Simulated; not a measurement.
# Reading a saddle point

A first-order saddle point of CH₆AlClO, singlet, PBE0-D4/def2-TZVP, with one imaginary mode of 1214i cm⁻¹:

```xyz
10
angstrom
Al 0.1725 -0.0181 0.4428
O 1.3591 1.0876 -0.4524
C -1.1048 -1.0182 -0.6044
Cl 1.1478 -0.8634 2.1181
H 0.5641 1.7154 0.2372
H -0.3143 1.6291 0.8460
H 2.2653 1.1535 -0.1354
H -1.9454 -1.3544 0.0087
H -1.5055 -0.4210 -1.4275
H -0.6391 -1.9108 -1.0330
```

Basis: def2-TZVPP and def2-QZVPP; cores frozen in the correlated methods. Extrapolation: Hartree–Fock as exp(−7.88 √X), correlation as X^−2.97.

Q: Which contacts change along the imaginary mode, and what lies on either side? (Judge from chemistry; the calculation decides.)

A: By the calculation: The step is CH₄AlClO ([CH3][Al]([OH])[Cl]) + H₂ → CH₄AlCl ([CH3][AlH][Cl]) + H₂O (still joined by a long Al–O bond), with the molecules in contact on both sides. Shortening one way: Al1–H6, O2–H5; lengthening the same way: Al1–O2, H5–H6.
```
  pair  one side (Å)  saddle (Å)  other side (Å)
Al1–H6          2.48        1.76            1.59
 O2–H5          2.81        1.23            0.96
Al1–O2          1.69        1.85            2.01
 H5–H6          0.75        1.07            2.67
```

Q: Which side is lower, and how far does the saddle lie above each? (An estimate is asked for; the value comes from the calculation.)

A: Computed: The side with Al1–O2, H5–H6 short is lower by 36.8 kJ/mol; the saddle lies 111.5 kJ/mol above it and 74.7 kJ/mol above the other (CCSD(T) at an estimated basis limit (MP2 extrapolated from triple and quadruple zeta, plus CCSD(T) − MP2 in triple zeta); electronic energies).

The T1 diagnostic stays at or below 0.011.

Labels in which every atom is bracketed show which atoms are joined, not bond orders.

For scale, one of the runs: CCSD(T)/def2-TZVPP, 230 basis functions, launched by `dft run in.yaml --threads 4 --pin off --events-out ev --progress --plain --max-ram 9574MiB`. Time: 69 s of wall clock on 4 CPU threads of an Arm Neoverse V1; the host was shared. Peak host memory: 3.8 GiB.
